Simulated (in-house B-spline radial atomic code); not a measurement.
Orbital energies and mean radii along the 63-electron series, configuration [Kr] 4d10 4f14 5s2 5p1. The effective charge is n√(-2ε), a non-relativistic measure. Computed with an all-electron radial atomic-structure program (B-spline basis): Dirac-Hartree-Fock, average of the configuration, finite nuclei.

```
  ion    Z  energy of 4p3/2 (Eh)  mean radius of 4p3/2 (bohr)  energy of 4d5/2 (Eh)  mean radius of 4d5/2 (bohr)  effective charge of 4p3/2
Po21+   84                -45.05                      0.40117               -35.885                       0.4121                     37.969
At22+   85               -47.605                      0.39402               -38.174                        0.404                      39.03
Rn23+   86                     ?                            ?                     ?                            ?                          ?
Fr24+   87               -52.927                      0.38037               -42.948                       0.3887                     41.154
Ra25+   88                     ?                            ?                     ?                            ?                          ?
Ac26+   89                -58.53                      0.36755               -47.984                      0.37448                     43.278
Th27+   90               -61.437                      0.36142                 -50.6                      0.36774                     44.339
Pa28+   91               -64.414                      0.35549                -53.28                      0.36124                     45.401
 U29+   92               -67.461                      0.34972               -56.025                      0.35496                     46.462
Np30+   93               -70.578                      0.34412               -58.835                      0.34889                     47.524
Pu31+   94               -73.765                      0.33868               -61.709                      0.34301                     48.585
Am32+   95               -77.023                       0.3334               -64.648                      0.33733                     49.646
Cm33+   96               -80.351                      0.32827               -67.651                      0.33184                     50.707
Bk34+   97                     ?                            ?                     ?                            ?                          ?
Cf35+   98               -87.218                      0.31842               -73.849                      0.32135                      52.83
Es36+   99               -90.757                      0.31369               -77.044                      0.31635                     53.891
Fm37+  100               -94.367                      0.30909               -80.304                       0.3115                     54.952
Md38+  101               -98.048                      0.30462               -83.627                      0.30679                     56.014
No39+  102                -101.8                      0.30026               -87.014                      0.30222                     57.075
Lr40+  103               -105.62                      0.29601               -90.466                      0.29778                     58.137
```

Fill in the row of Rn23+.

energy of 4p3/2 (Eh): -50.231; mean radius of 4p3/2 (bohr): 0.38708; energy of 4d5/2 (Eh): -40.528; mean radius of 4d5/2 (bohr): 0.39621; effective charge of 4p3/2: 40.092.

Fill in the row of Ra25+.

energy of 4p3/2 (Eh): -55.693; mean radius of 4p3/2 (bohr): 0.37386; energy of 4d5/2 (Eh): -45.434; mean radius of 4d5/2 (bohr): 0.38146; effective charge of 4p3/2: 42.216.

Fill in the row of Bk34+.

energy of 4p3/2 (Eh): -83.749; mean radius of 4p3/2 (bohr): 0.32327; energy of 4d5/2 (Eh): -70.718; mean radius of 4d5/2 (bohr): 0.32651; effective charge of 4p3/2: 51.768.

How does the screening of 4p3/2 change?

Z less the effective charge goes from 46.03 at Z = 84 to 44.86 at Z = 103; as the effective charge is taken from the energy by the non-relativistic formula, relativistic binding enters this too.

Time and hardware: 20 timed runs behind this took 0.53 to 1.7 s of wall time each (median 1 s), on one thread (processor not recorded).
